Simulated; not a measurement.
The americium ion Am9+, configuration [Hg] 5f3 6p3.

All-electron calculation, Dirac Kohn-Sham, PBE, spin-unpolarised, spherical densities, finite nucleus; open shells fill j = l - 1/2 first; Fermi nuclear charge, rms radius 5.9048 fm. Program: a radial shooting solver on a logarithmic mesh with Libxc functionals.

Energy parts (eV):
total: -829317.51
kinetic: 1032483.80
electron-nucleus: -2144489.78
Hartree: 296379.52
exchange-correlation: -13691.06

Orbitals (lengths in bohr, moments of r in powers of bohr):
orbital  occ.  eigenvalue (eV)       <r^4>  small-component weight
1s1/2       2        -125211.9   1.653e-07                1.37e-01
2s1/2       2        -23783.68  0.00002204                3.26e-02
2p1/2       2        -22992.95  0.00001245                3.28e-02
2p3/2       4        -18498.99  0.00002484                2.73e-02
3s1/2       2        -6166.236   0.0007823                1.12e-02
3p1/2       2        -5799.395   0.0006580                1.12e-02
3p3/2       4        -4755.205    0.001087                9.60e-03
3d3/2       4        -4169.889   0.0006823                9.50e-03
3d5/2       6        -3961.874   0.0007863                9.10e-03
4s1/2       2        -1699.123     0.01560                4.13e-03
4p1/2       2        -1530.846     0.01572                4.03e-03
4p3/2       4        -1254.002     0.02468                3.42e-03
4d3/2       4        -985.2016     0.02539                3.20e-03
4d5/2       6        -934.7918     0.02869                3.06e-03
4f5/2       6        -581.1482     0.02880                2.72e-03
4f7/2       8        -567.6333     0.03053                2.66e-03
5s1/2       2        -483.7426      0.2660                1.38e-03
5p1/2       2        -416.3290      0.3119                1.28e-03
5p3/2       4        -347.4193      0.4864                1.07e-03
5d3/2       4        -247.4025      0.7488                8.81e-04
5d5/2       6        -236.8382      0.8460                8.35e-04
5f5/2       3        -126.3775       2.563                5.12e-04
5f7/2       0        -124.6454       2.708                4.99e-04
6s1/2       2        -168.9569       4.440                4.12e-04
6p1/2       2        -146.0332       5.913                3.63e-04
6p3/2       1        -129.9901       8.765                3.07e-04

The highest occupied level is 5f5/2 at -126.38 eV. Summed over all electrons, <r^2> = 30.13 bohr^2, which gives a Langevin (diamagnetic) susceptibility term of -23.9 x 10^-6 cm^3/mol.

Cost: the calculation behind this took 0.17 s of wall time on one thread (processor not recorded).
